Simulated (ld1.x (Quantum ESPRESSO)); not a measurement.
**Debugging a pseudopotential input (Ni (Z = 28), ld1.x (Quantum ESPRESSO) 7.5)**

Command:

```bash
ld1.x < Ni.in > Ni.out
```

Input:

```
&input
   title='Ni', zed=28., rel=1, dft='PBE', iswitch=3,
   config='[Ar] 3d7 4s0 4p0',
   nld=3, rlderiv=1.65, eminld=-10.0, emaxld=5.0, deld=0.04
 /
 &inputp
   pseudotype=2, tm=.true., lloc=-1,
   nlcc=.true.,
   file_pseudopw='Ni.UPF', file_wfcaegen='ae.wfc', file_wfcncgen='nc.wfc', file_beta='beta', file_chi='chi'
 /
3
4S  1  0   0.00   0.00  1.50  1.50  0.0
3P  2  1   6.00   0.00  0.70  0.70  0.0
3D  3  2   7.00   0.00  1.40  1.40  0.0
 &test
   configts(1)='3p6 3d7 4s0 4p0'
 /
```

Output:

```
Program LD1 v.7.5

 %%%%%%%%%%%%%%%%%%%%%%%%%%%%%%%%%%%%%%%%%%%%%%%%%%%%%%%%%%%%%%%%%%%%%%%%%%%%%%
     Error in routine ld1_readin (1):
     rcloc must be positive
 %%%%%%%%%%%%%%%%%%%%%%%%%%%%%%%%%%%%%%%%%%%%%%%%%%%%%%%%%%%%%%%%%%%%%%%%%%%%%%

     stopping ...
```

Q: This input was made by a single change from one that runs to its end. What was changed?

A: The change: rcloc left out although the local part is a smoothed all-electron potential. The program refuses the input: "ld1_readin: rcloc must be positive".
